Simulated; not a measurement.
The astatine ion At4+, configuration [Hg] 6d1 (not the ground configuration). Method: scalar-relativistic Kohn-Sham, BLYP, spin-polarised, spherical densities, point nucleus; open shells are filled with parallel spins first (spin-orbit coupling, left out, can overturn this in heavy ions); computed with a radial shooting solver on a logarithmic mesh with Libxc functionals.

Normalised radial functions P(r) = r R(r), r in bohr:

| r | 5p up | 5d down | 6s up |
|---|---|---|---|
| 0.001276 | 0.0053 | 0.0000 | 0.0549 |
| 0.001729 | 0.0086 | 0.0001 | 0.0664 |
| 0.002343 | 0.0141 | 0.0001 | 0.0789 |
| 0.003201 | 0.0232 | 0.0003 | 0.0916 |
| 0.004338 | 0.0375 | 0.0007 | 0.1017 |
| 0.005879 | 0.0597 | 0.0017 | 0.1065 |
| 0.008032 | 0.0943 | 0.0037 | 0.1008 |
| 0.01089 | 0.1427 | 0.0082 | 0.0789 |
| 0.01475 | 0.2063 | 0.0175 | 0.0356 |
| 0.02015 | 0.2800 | 0.0369 | -0.0312 |
| 0.02731 | 0.3379 | 0.0728 | -0.1057 |
| 0.03702 | 0.3386 | 0.1342 | -0.1580 |
| 0.05057 | 0.2212 | 0.2281 | -0.1401 |
| 0.06854 | -0.0353 | 0.3329 | -0.0222 |
| 0.09289 | -0.3488 | 0.3938 | 0.1501 |
| 0.1269 | -0.4830 | 0.3088 | 0.2278 |
| 0.172 | -0.1875 | 0.0151 | 0.0633 |
| 0.2331 | 0.4098 | -0.3832 | -0.2354 |
| 0.3184 | 0.7025 | -0.5710 | -0.2913 |
| 0.4316 | 0.1819 | -0.2595 | 0.0812 |
| 0.5849 | -0.7622 | 0.4166 | 0.4644 |
| 0.7927 | -1.2602 | 0.9794 | 0.3023 |
| 1.083 | -0.9872 | 1.0531 | -0.3607 |
| 1.468 | -0.4496 | 0.7189 | -0.8533 |
| 1.989 | -0.1170 | 0.3238 | -0.8042 |
| 2.717 | -0.0145 | 0.0862 | -0.4141 |
| 3.683 | -0.0008 | 0.0126 | -0.1157 |
| 4.991 | 0.0000 | 0.0008 | -0.0148 |
| 6.819 | 0.0000 | 0.0000 | -0.0006 |
| 9.241 | 0.0000 | 0.0000 | 0.0000 |

5p up: eigenvalue -161.28 eV, 3 radial nodes at r = 0.0662, 0.190, 0.459 bohr, <r> = 0.893 bohr, 90 % of the charge inside 1.28 bohr. 5d down: eigenvalue -83.523 eV, 2 radial nodes at r = 0.174, 0.490 bohr, <r> = 1.11 bohr, 90 % of the charge inside 1.63 bohr. 6s up: eigenvalue -59.937 eV, 5 radial nodes at r = 0.0176, 0.0714, 0.184, 0.410, 0.925 bohr, <r> = 1.80 bohr, 90 % of the charge inside 2.56 bohr.

Time and hardware: the calculation behind this took 0.43 s of wall time on one thread (processor not recorded).
